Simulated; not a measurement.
Coupled-cluster diagnostics for Cr(NH2)3 (CrN3H6).

Geometry of the quartet (r2SCAN-D4/def2-SVP):

```
atom   x (Å)   y (Å)   z (Å)
 Cr1   0.000   0.000   0.000
  N2  -0.033   1.833   0.033
  H3  -0.832   2.415  -0.219
  H4   0.745   2.433   0.306
  N5   0.148  -0.943   1.566
  H6   0.948  -1.512   1.840
  H7  -0.558  -0.982   2.301
  N8  -0.114  -0.890  -1.599
  H9   0.591  -0.876  -2.334
 H10  -0.894  -1.477  -1.894
```

Correlated methods freeze 8 core orbitals; core or outer-core shells of Cr are correlated, in sets that lack core-valence functions.

Geometry of the charge 0 doublet (r2SCAN-D4/def2-SVP):

```xyz
10

Cr    0.000    0.000    0.000
N     0.304    1.221   -1.320
H     0.671    2.162   -1.180
H     0.133    1.069   -2.314
N     1.104   -1.440    0.182
H     0.865   -2.401   -0.061
H     2.057   -1.411    0.543
N    -1.408    0.219    1.138
H    -2.389    0.079    0.897
H    -1.338    0.501    2.116
```

(1) Estimate the CCSD(T) correlation energy, the shares of MP2 and (T), T1 and the reference's ⟨S²⟩ for: charge 0, quartet, own geometry in def2-TZVP; charge 0, doublet, own geometry in def2-TZVP; charge 1, triplet, vertical in def2-TZVP; and the rough time on 4 threads of Intel Xeon 6975P-C on a shared host.

## Answers

(1) 
```tsv
state	basis	correlation (eV)	MP2 share (%)	(T) share (%)	T1	⟨S²⟩ (pure)	wall time	remarks
charge 0, quartet, own geometry	def2-TZVP	-30.781	93.1	4.4	0.031	3.81 (3.75)	90 s	–
charge 0, doublet, own geometry	def2-TZVP	-31.238	91.8	5.0	0.032	1.76 (0.75)	89 s	flagged by the program, spin-contaminated
charge 1, triplet, vertical	def2-TZVP	-29.444	89.9	4.4	0.061	3.76 (2.00)	100 s	large T1, spin-contaminated
```
Customary marks for T1 are 0.02 (closed shells), 0.045 (open shells) and about 0.05 (3d metals). T1 exceeds 0.02 in 3 of 3 rows and 0.045 in 1; the higher it lies, the less the single-reference result can be trusted.
